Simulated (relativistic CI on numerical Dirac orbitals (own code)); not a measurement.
Ts⁷⁸⁺: computed level list

These numbers are calculated, not measured: Dirac-Coulomb-Breit CI, separate exchange-only KLI orbitals for each configuration, model QED, unscaled Slater integrals (own radial code, finite nucleus).

Configuration list (outside the closed core [Ar] 3d10): 4s²4p⁶4d³, 4s²4p⁶4d²4f, 4s²4p⁵4d⁴, 4s²4p⁵4d³4f, 4s4p⁶4d⁴, 4s4p⁶4d³4f, 4s²4p⁶4d4f5s, 4s²4p⁶4d²5s, 4s²4p⁶4d²5p, 4s²4p⁵4d³5s, 4s²4p⁶4d²5d, 4s²4p⁶4d²5f, 4s²4p⁶4d5s5p, 4s²4p⁶4d²5g, 4s²4p⁵4d³5p, 4s4p⁶4d²4f5s, 4p⁶4d⁴4f, 4s²4p⁶4d²6s, 4s4p⁶4d³5s, 4s²4p⁶4d²6p, 4s²4p⁶4d²6f, 4s²4p⁶4d²7p, 4s²4p⁶4d4f², 4s²4p⁶4f³, 4s²4p⁵4d4f³, 4s4p⁶4d4f³, 4s²4p⁶4f²5s, 4s²4p⁶4d5s², 4s²4p⁶4f5s², 4s²4p⁵4d4f5s², 4s4p⁶4d4f5s², 4s²4p⁶4d5p², 4s²4p⁶4f5p², 4s²4p⁵4d4f5p², 4s4p⁶4d4f5p², 4s²4p⁶5s5p². Double excitations out of closed p, d and f shells are left out; levels of such configurations are missing from the list, as are those of other unlisted configurations, and high levels can miss mixing partners. These lack a partner that the ground configuration has and come out too high: 4s²4p⁶4d²5p, 4s²4p⁵4d³5s, 4s²4p⁶4d²5d, 4s²4p⁶4d²5f, 4s²4p⁶4d²5g.

The lowest level is 4s²4p⁶4d³ ²D3/2, with 44 % of that term; Hund's rules for 4s²4p⁶4d³ give ⁴F with J = 3/2, of which the calculation keeps J, while another term leads.

```
No.  Configuration  Term     J  E (10³ cm⁻¹)    %         jj configuration (%)
  1      4s²4p⁶4d³    ²D   3/2           0.0   44                 4d3/2^3 (99)
  2      4s²4p⁶4d³    ⁴F   5/2        1546.5   76           4d3/2^2 4d5/2 (99)
  3      4s²4p⁶4d³    ⁴P   3/2        1578.6   37           4d3/2^2 4d5/2 (99)
  4      4s²4p⁶4d³    ²H   9/2        1606.6   51          4d3/2^2 4d5/2 (100)
  5      4s²4p⁶4d³    ²G   7/2        1613.4   50           4d3/2^2 4d5/2 (99)
  6      4s²4p⁶4d³    ⁴P   1/2        1614.2   54          4d3/2^2 4d5/2 (100)
  7      4s²4p⁶4d³    ²D   5/2        1768.7   55           4d3/2^2 4d5/2 (99)
  8     4p⁵4d⁴(1S)   ²P°   3/2        2756.6   21         4p3/2^3 4d3/2^4 (99)
  9      4s²4p⁶4d³    ⁴F   7/2        3146.0   75           4d3/2 4d5/2^2 (99)
 10      4s²4p⁶4d³    ⁴F   9/2        3179.7   46           4d3/2 4d5/2^2 (99)
 11      4s²4p⁶4d³    ⁴P   3/2        3208.7   39          4d3/2 4d5/2^2 (100)
 12      4s²4p⁶4d³    ⁴P   5/2        3225.6   50           4d3/2 4d5/2^2 (99)
 13      4s²4p⁶4d³    ²P   1/2        3228.1   54          4d3/2 4d5/2^2 (100)
 14      4s²4p⁶4d³    ²H  11/2        3235.3  100          4d3/2 4d5/2^2 (100)
 15      4s²4p⁶4d³    ²F   7/2        3288.6   71           4d3/2 4d5/2^2 (99)
 16      4s²4p⁶4d³    ²F   5/2        3295.8   48           4d3/2 4d5/2^2 (99)
 17      4s²4p⁶4d³    ²D   3/2        3425.8   86           4d3/2 4d5/2^2 (99)
 18     4p⁵4d⁴(3P)   ⁴D°   5/2        4249.9   30   4p3/2^3 4d3/2^3 4d5/2 (99)
 19     4p⁵4d⁴(5D)   ⁴P°   1/2        4305.3   27  4p3/2^3 4d3/2^3 4d5/2 (100)
 20     4p⁵4d⁴(3P)   ²D°   3/2        4312.5   26   4p3/2^3 4d3/2^3 4d5/2 (99)
 21     4p⁵4d⁴(1D)   ²F°   7/2        4315.3   26   4p3/2^3 4d3/2^3 4d5/2 (98)
 22     4p⁵4d⁴(3F)   ⁴F°   9/2        4316.3   26   4p3/2^3 4d3/2^3 4d5/2 (99)
 23     4p⁵4d⁴(1G)   ²H°  11/2        4345.8   32   4p3/2^3 4d3/2^3 4d5/2 (99)
 24      4s²4p⁵4d⁴   ²F°   7/2        4368.8   22   4p3/2^3 4d3/2^3 4d5/2 (99)
 25     4p⁵4d⁴(1G)   ²F°   5/2        4398.2   25   4p3/2^3 4d3/2^3 4d5/2 (97)
 26     4p⁵4d⁴(3F)   ⁴D°   3/2        4440.1   20   4p3/2^3 4d3/2^3 4d5/2 (98)
 27     4p⁵4d⁴(3F)   ⁴D°   5/2        4447.2   20   4p3/2^3 4d3/2^3 4d5/2 (94)
 28     4p⁵4d⁴(3F)   ²G°   9/2        4466.7   33   4p3/2^3 4d3/2^3 4d5/2 (99)
 29     4p⁵4d⁴(1G)   ²F°   5/2        4482.2   24   4p3/2^3 4d3/2^3 4d5/2 (72)
 30     4p⁵4d⁴(1F)   ²F°   7/2        4492.0   26   4p3/2^3 4d3/2^3 4d5/2 (99)
 31     4p⁵4d⁴(1F)   ²D°   3/2        4530.0   25   4p3/2^3 4d3/2^3 4d5/2 (62)
 32      4d²(1D)4f   ²P°   1/2        4537.3   23   4p3/2^3 4d3/2^3 4d5/2 (55)
 33      4d²(3F)4f   ⁴H°   7/2        4632.7   44           4d3/2^2 4f5/2 (99)
 34      4d²(3F)4f   ⁴I°   9/2        4642.7   56           4d3/2^2 4f5/2 (99)
 35      4s²4p⁶4d³    ²G   9/2        4782.8   45                 4d5/2^3 (99)
 36      4d²(1S)4f   ²F°   5/2        4852.8   45           4d3/2^2 4f5/2 (99)
 37      4d²(1D)4f   ²P°   1/2        4860.7   26           4d3/2^2 4f5/2 (55)
 38      4s²4p⁶4d³    ²P   3/2        4865.3   47                 4d5/2^3 (99)
 39      4s²4p⁶4d³    ²D   5/2        4927.0   56                 4d5/2^3 (99)
 40      4d²(1D)4f   ²D°   3/2        5120.3   28           4d3/2^2 4f5/2 (61)
 41      4d²(1D)4f   ²F°   5/2        5166.9   27           4d3/2^2 4f5/2 (64)
 42      4d²(1D)4f   ²F°   7/2        5249.4   28           4d3/2^2 4f7/2 (95)
 43      4d²(3F)4f   ⁴I°  11/2        5282.2   28           4d3/2^2 4f7/2 (95)
 44      4d²(1D)4f   ²D°   5/2        5285.1   26           4d3/2^2 4f7/2 (93)
 45      4d²(3F)4f   ⁴H°   9/2        5291.4   29           4d3/2^2 4f7/2 (95)
```

Energies count from the lowest computed level; ° marks odd parity. Percentages are summed over parent terms; the parents shown are those of the largest component, closed shells are left out there. Filled j subshells are mostly left out of the jj labels.

The mean weight of the leading LS term, summed over parents, in these 45 levels is 41 %, and that of the leading jj configuration (from the same eigenvectors) 94 %, so jj coupling describes them better and the LS labels are nominal.

At this charge energies of transitions that change n are usually good to better than 1 %, and those within a shell (Δn = 0) to a few per cent.

LS names give the leading component of a level, which can be under half, so a name can repeat, a term be missing and a line seem to break the LS rules.

The calculation behind this took 13 s of wall time on one thread of Arm Neoverse V1. The host was shared with other jobs.
